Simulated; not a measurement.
Born–Oppenheimer molecular dynamics of ClH9N2OSi (14 atoms, charge 0, multiplicity 1). It starts from a rough guess of a transition structure, not a stationary point.

Theory: UKS CAM-B3LYP/STO-3G.

| Property | Result |
| --- | --- |
| ensemble | NVE (velocity Verlet) |
| time step | 0.5 fs |
| steps asked | 150 |
| starting velocities drawn for | 300 K |
| seed | 423345 |

Frames 0.5 fs apart, positions in Å, forces in eV/Å.

Velocities at 45 fs (Å/ps):

```
Si -0.49 0.56 1.19
N 2.02 -0.63 2.24
H 12.96 62.39 -17.61
H 47.80 24.05 -49.41
Cl -1.94 -3.11 0.23
H 13.02 12.19 -23.58
O 1.76 10.03 -5.36
H 28.03 -52.14 15.88
N -2.43 -11.03 3.59
H -20.24 3.60 3.23
H -0.94 56.97 -6.34
H -25.14 16.80 43.45
H -5.54 4.30 -17.28
H 9.83 -31.69 14.52
```

```xyz
14
Properties=species:S:1:pos:R:3:forces:R:3 time_fs=45 energy_less_start_eV=-0.961 T=916
Si 1.228 1.034 -0.261 -2.37 -1.27 1.10
N 0.688 -0.690 0.723 -0.88 2.53 -1.58
H 1.502 0.701 -1.671 -0.16 0.31 0.81
H 1.275 2.388 0.298 0.06 -0.34 -0.28
Cl 3.276 0.623 0.576 -0.49 -0.04 -0.37
H -1.292 0.140 -0.694 0.22 0.17 1.14
O -0.671 1.339 -0.582 1.98 -2.88 -1.45
H -0.426 -1.137 0.267 -0.29 0.73 -0.44
N -1.538 -1.034 -0.385 2.80 2.20 -0.03
H 0.725 -0.511 1.735 -0.56 0.56 1.05
H 1.468 -1.331 0.662 1.63 -1.27 -0.84
H -1.108 1.989 0.034 -0.07 0.26 0.86
H -1.729 -1.657 -1.160 0.00 -0.98 -1.43
H -2.348 -1.095 0.202 -1.86 0.02 1.46
14
Properties=species:S:1:pos:R:3:forces:R:3 time_fs=45.5 energy_less_start_eV=-0.899 T=877
Si 1.227 1.035 -0.260 -2.24 -1.03 0.95
N 0.689 -0.690 0.723 -1.62 3.05 -1.42
H 1.509 0.733 -1.679 -0.20 0.21 0.89
H 1.299 2.400 0.273 -0.04 -0.41 -0.24
Cl 3.275 0.621 0.576 -0.50 -0.08 -0.36
H -1.285 0.147 -0.704 0.11 -0.04 1.37
O -0.670 1.343 -0.585 1.42 -2.03 -0.69
H -0.412 -1.162 0.274 -0.46 0.98 -0.59
N -1.539 -1.039 -0.384 2.96 2.09 -0.27
H 0.715 -0.508 1.738 -0.53 0.50 0.92
H 1.470 -1.304 0.657 2.43 -1.88 -0.82
H -1.120 1.998 0.056 0.48 -0.60 0.06
H -1.732 -1.656 -1.170 -0.01 -0.82 -1.15
H -2.345 -1.111 0.211 -1.81 0.05 1.35
14
Properties=species:S:1:pos:R:3:forces:R:3 time_fs=46 energy_less_start_eV=-0.833 T=835
Si 1.227 1.035 -0.260 -2.10 -0.78 0.83
N 0.689 -0.689 0.724 -2.02 3.30 -1.18
H 1.514 0.765 -1.685 -0.23 0.10 0.93
H 1.322 2.410 0.248 -0.14 -0.48 -0.20
Cl 3.274 0.620 0.576 -0.51 -0.13 -0.34
H -1.278 0.153 -0.711 0.01 -0.21 1.55
O -0.669 1.348 -0.588 0.93 -1.33 -0.01
H -0.400 -1.185 0.280 -0.60 1.19 -0.72
N -1.540 -1.044 -0.382 2.79 1.84 -0.44
H 0.703 -0.505 1.743 -0.46 0.40 0.66
H 1.477 -1.281 0.651 2.85 -2.17 -0.74
H -1.132 2.005 0.079 0.95 -1.29 -0.63
H -1.735 -1.657 -1.183 0.01 -0.54 -0.73
H -2.346 -1.126 0.224 -1.48 0.09 1.03
14
Properties=species:S:1:pos:R:3:forces:R:3 time_fs=46.5 energy_less_start_eV=-0.779 T=800
Si 1.226 1.035 -0.259 -1.97 -0.52 0.72
N 0.690 -0.688 0.725 -1.95 3.20 -0.94
H 1.520 0.797 -1.688 -0.25 -0.02 0.94
H 1.346 2.420 0.222 -0.24 -0.53 -0.14
Cl 3.273 0.618 0.576 -0.51 -0.17 -0.33
H -1.271 0.159 -0.715 -0.08 -0.34 1.67
O -0.668 1.352 -0.590 0.56 -0.83 0.53
H -0.389 -1.205 0.284 -0.72 1.35 -0.82
N -1.540 -1.049 -0.380 2.38 1.50 -0.50
H 0.689 -0.500 1.750 -0.37 0.27 0.32
H 1.491 -1.264 0.643 2.77 -2.06 -0.60
H -1.141 2.009 0.101 1.30 -1.78 -1.17
H -1.737 -1.659 -1.198 0.05 -0.21 -0.22
H -2.352 -1.142 0.238 -0.95 0.14 0.55
14
Properties=species:S:1:pos:R:3:forces:R:3 time_fs=47 energy_less_start_eV=-0.741 T=775
Si 1.225 1.035 -0.258 -1.84 -0.28 0.64
N 0.690 -0.687 0.725 -1.43 2.79 -0.75
H 1.524 0.830 -1.689 -0.27 -0.15 0.91
H 1.369 2.428 0.195 -0.34 -0.58 -0.08
Cl 3.272 0.617 0.577 -0.51 -0.20 -0.32
H -1.264 0.163 -0.714 -0.16 -0.42 1.72
O -0.666 1.356 -0.593 0.29 -0.53 0.94
H -0.379 -1.222 0.286 -0.82 1.46 -0.88
N -1.539 -1.053 -0.379 1.85 1.15 -0.49
H 0.675 -0.495 1.758 -0.25 0.13 -0.05
H 1.512 -1.251 0.634 2.19 -1.61 -0.38
H -1.147 2.009 0.119 1.52 -2.08 -1.55
H -1.740 -1.662 -1.214 0.10 0.11 0.28
H -2.359 -1.157 0.254 -0.35 0.21 0.01
14
Properties=species:S:1:pos:R:3:forces:R:3 time_fs=47.5 energy_less_start_eV=-0.705 T=752
Si 1.224 1.035 -0.257 -1.71 -0.04 0.58
N 0.689 -0.685 0.725 -0.60 2.21 -0.64
H 1.528 0.861 -1.688 -0.27 -0.29 0.85
H 1.391 2.435 0.169 -0.44 -0.61 0.00
Cl 3.271 0.615 0.577 -0.50 -0.24 -0.31
H -1.258 0.167 -0.709 -0.23 -0.47 1.70
O -0.665 1.360 -0.596 0.13 -0.42 1.20
H -0.372 -1.235 0.287 -0.88 1.53 -0.93
N -1.538 -1.057 -0.377 1.31 0.83 -0.42
H 0.661 -0.489 1.765 -0.11 0.00 -0.40
H 1.538 -1.243 0.624 1.28 -0.99 -0.11
H -1.150 2.004 0.134 1.64 -2.19 -1.76
H -1.742 -1.665 -1.228 0.15 0.40 0.74
H -2.367 -1.171 0.270 0.24 0.28 -0.52
14
Properties=species:S:1:pos:R:3:forces:R:3 time_fs=48 energy_less_start_eV=-0.663 T=725
Si 1.223 1.035 -0.256 -1.60 0.17 0.54
N 0.689 -0.682 0.726 0.31 1.60 -0.61
H 1.532 0.893 -1.685 -0.27 -0.42 0.74
H 1.412 2.440 0.142 -0.53 -0.62 0.09
Cl 3.270 0.614 0.577 -0.49 -0.27 -0.30
H -1.252 0.170 -0.701 -0.27 -0.49 1.63
O -0.663 1.364 -0.598 0.07 -0.49 1.33
H -0.367 -1.244 0.285 -0.93 1.55 -0.94
N -1.537 -1.061 -0.376 0.84 0.58 -0.31
H 0.646 -0.484 1.771 0.03 -0.12 -0.69
H 1.567 -1.237 0.613 0.25 -0.34 0.18
H -1.148 1.994 0.145 1.64 -2.15 -1.81
H -1.744 -1.666 -1.241 0.20 0.62 1.11
H -2.375 -1.185 0.285 0.75 0.35 -0.97
14
Properties=species:S:1:pos:R:3:forces:R:3 time_fs=48.5 energy_less_start_eV=-0.618 T=696
Si 1.222 1.035 -0.255 -1.50 0.36 0.52
N 0.689 -0.679 0.726 1.15 1.08 -0.66
H 1.534 0.923 -1.681 -0.26 -0.56 0.61
H 1.432 2.444 0.116 -0.61 -0.61 0.19
Cl 3.268 0.612 0.576 -0.47 -0.29 -0.29
H -1.246 0.172 -0.688 -0.30 -0.48 1.50
O -0.661 1.368 -0.601 0.11 -0.72 1.31
H -0.363 -1.250 0.280 -0.95 1.53 -0.93
N -1.536 -1.065 -0.374 0.47 0.42 -0.17
H 0.631 -0.478 1.776 0.17 -0.21 -0.90
H 1.597 -1.232 0.603 -0.71 0.23 0.45
H -1.143 1.978 0.151 1.53 -1.94 -1.70
H -1.746 -1.666 -1.252 0.23 0.78 1.36
H -2.381 -1.199 0.298 1.14 0.41 -1.31
14
Properties=species:S:1:pos:R:3:forces:R:3 time_fs=49 energy_less_start_eV=-0.578 T=670
Si 1.220 1.035 -0.254 -1.41 0.51 0.52
N 0.689 -0.677 0.725 1.81 0.69 -0.77
H 1.537 0.952 -1.675 -0.23 -0.69 0.45
H 1.450 2.447 0.090 -0.69 -0.57 0.30
Cl 3.267 0.610 0.576 -0.45 -0.31 -0.28
H -1.242 0.172 -0.672 -0.31 -0.45 1.32
O -0.660 1.372 -0.603 0.25 -1.12 1.14
H -0.363 -1.253 0.274 -0.94 1.48 -0.90
N -1.535 -1.069 -0.373 0.22 0.36 -0.02
H 0.617 -0.473 1.778 0.29 -0.28 -1.03
H 1.625 -1.226 0.594 -1.51 0.67 0.69
H -1.134 1.958 0.153 1.31 -1.59 -1.39
H -1.747 -1.664 -1.258 0.26 0.86 1.50
H -2.384 -1.211 0.307 1.40 0.46 -1.53
14
Properties=species:S:1:pos:R:3:forces:R:3 time_fs=49.5 energy_less_start_eV=-0.551 T=653
Si 1.219 1.035 -0.253 -1.34 0.63 0.53
N 0.689 -0.674 0.725 2.27 0.42 -0.94
H 1.538 0.979 -1.667 -0.21 -0.82 0.27
H 1.467 2.448 0.065 -0.76 -0.52 0.41
Cl 3.266 0.609 0.576 -0.43 -0.33 -0.27
H -1.238 0.171 -0.652 -0.30 -0.40 1.09
O -0.658 1.376 -0.605 0.50 -1.67 0.80
H -0.364 -1.251 0.265 -0.91 1.40 -0.85
N -1.534 -1.073 -0.371 0.10 0.41 0.15
H 0.603 -0.469 1.778 0.39 -0.31 -1.06
H 1.649 -1.218 0.587 -2.11 0.95 0.88
H -1.122 1.934 0.152 0.97 -1.09 -0.89
H -1.747 -1.661 -1.262 0.28 0.86 1.51
H -2.384 -1.222 0.313 1.54 0.48 -1.63
14
Properties=species:S:1:pos:R:3:forces:R:3 time_fs=50 energy_less_start_eV=-0.538 T=644
Si 1.217 1.035 -0.252 -1.27 0.71 0.54
N 0.689 -0.671 0.725 2.52 0.28 -1.16
H 1.539 1.004 -1.659 -0.17 -0.94 0.08
H 1.482 2.448 0.040 -0.81 -0.45 0.53
Cl 3.265 0.607 0.576 -0.40 -0.35 -0.26
H -1.235 0.170 -0.630 -0.28 -0.34 0.82
O -0.657 1.379 -0.607 0.84 -2.35 0.28
H -0.368 -1.247 0.255 -0.84 1.28 -0.77
N -1.533 -1.077 -0.370 0.10 0.56 0.33
H 0.590 -0.466 1.776 0.48 -0.32 -1.01
H 1.668 -1.208 0.582 -2.50 1.11 1.01
H -1.107 1.908 0.149 0.53 -0.47 -0.18
H -1.747 -1.655 -1.262 0.28 0.80 1.39
H -2.380 -1.232 0.315 1.54 0.48 -1.60
14
Properties=species:S:1:pos:R:3:forces:R:3 time_fs=50.5 energy_less_start_eV=-0.531 T=640
Si 1.215 1.035 -0.251 -1.22 0.76 0.55
N 0.690 -0.667 0.724 2.59 0.24 -1.42
H 1.540 1.027 -1.651 -0.14 -1.05 -0.11
H 1.495 2.446 0.017 -0.85 -0.36 0.65
Cl 3.263 0.605 0.576 -0.38 -0.36 -0.25
H -1.232 0.167 -0.606 -0.26 -0.28 0.51
O -0.655 1.382 -0.608 1.26 -3.09 -0.39
H -0.373 -1.239 0.242 -0.75 1.13 -0.68
N -1.531 -1.080 -0.369 0.24 0.82 0.51
H 0.578 -0.463 1.771 0.54 -0.31 -0.87
H 1.681 -1.196 0.579 -2.70 1.15 1.10
H -1.092 1.880 0.145 0.01 0.23 0.69
H -1.746 -1.647 -1.258 0.27 0.67 1.14
H -2.373 -1.240 0.312 1.40 0.45 -1.44
```

Of the whole run (75 fs, mean temperature of the second half 759 K): The conserved energy stayed within 0.72 meV per atom of its start (net change -0.51 meV per atom), so the integration is sound. The kinetic energy rose, since the run started high on the potential surface and went downhill. A run of 0.075 ps of so small a system gives no equilibrium averages. The orbitals were unrestricted but ended closed-shell. Limits of this set-up: minimal basis.

Run time: 13 min on 1 thread of Arm Neoverse V1 (shared host), peak memory 0.19 GiB.
